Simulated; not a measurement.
Calculated with an electronic-structure code (gas phase, PBE0-D4/def2-TZVP geometries, no zero-point term in ΔE). CCSD(T)/CBS adds triple-zeta CCSD(T) − MP2 to the extrapolated MP2 energy (def2 sets, frozen cores). DFT in def2-TZVPP. B3LYP here is the variant with VWN-RPA as its local correlation; programs differ in this. def2 core potentials past Kr. For In, Se outer-core shells are correlated without core-valence functions, which leaves a few kJ/mol of doubt a bond. Scalar relativity is left out up to krypton. Each species was taken in one conformer, which may not be the lowest.

`[F][In]([F])[SeH]` + `[AlH2][CH2]Cl` → `Cl[CH2][AlH][SeH]` + `[F][InH][F]`  (formal exchange of groups at the Se–In bond)

| level | ΔE (kcal/mol) | difference from CCSD(T)/CBS |
| --- | --- | --- |
| r2SCAN-D4 | -9.7 | -1.2 |
| PBE0-D4 | -9.3 | -0.8 |
| B3LYP-D4 | -8.1 | 0.4 |
| ωB97X-V | -8.6 | -0.1 |
| B2PLYP | -7.8 | 0.7 |
| PBE | -8.8 | -0.3 |
| r2SCAN | -9.6 | -1.1 |
| PBE0 | -8.8 | -0.3 |
| HF/def2-TZVPP | -5.6 | 2.9 |
| SCS-MP2/def2-TZVPP | -8.1 | 0.4 |
| CCSD/def2-TZVPP | -8.5 | 0.0 |
| CCSD(T)/def2-TZVPP | -8.9 | -0.4 |
| HF/def2-QZVPP | -5.4 | 3.1 |
| MP2/def2-QZVPP | -8.7 | -0.2 |
| HF/CBS(def2) | -5.4 | 3.1 |
| MP2/CBS(def2) | -8.6 | -0.1 |
| CCSD(T)/CBS | -8.5 | 0 |

Largest T1 diagnostic among the species: 0.017.

The D4 term adds −0.9 kcal/mol with B3LYP and −0.5 kcal/mol with PBE0; it sums over pairs of atoms, weighted by their polarisabilities, and B3LYP, whose exchange is more repulsive, gets the larger term. In def2-TZVPP, CCSD(T) changes the Hartree–Fock value by −3.3 kcal/mol (the triples alone add −0.3 kcal/mol) and MP2 changes it by −3.3 kcal/mol.

CCSD(T)/CBS has its own doubt, a few kJ/mol and more with outer-core shells, so smaller differences from it don't rank the levels.

Wall-clock times of runs on species here (4 to 8 atoms): PBE0-D4/def2-TZVPP single point (4 runs), 2.3 to 3.1 s each on 2 to 4 threads; wB97X-V/def2-TZVPP single point (4 runs), 6 to 7.5 s each on 2 to 4 threads; CCSD(T)/def2-QZVPP single point, 15 s on one NVIDIA H100 GPU, with 2 threads; PBE0-D4/def2-TZVP vibrational analysis (3 runs), 33 to 89 s each on 2 threads. They ran on various AMD EPYC and Arm Neoverse processors (where recorded). Some hosts and some GPUs were shared, so the times are rough. The program was a development build.
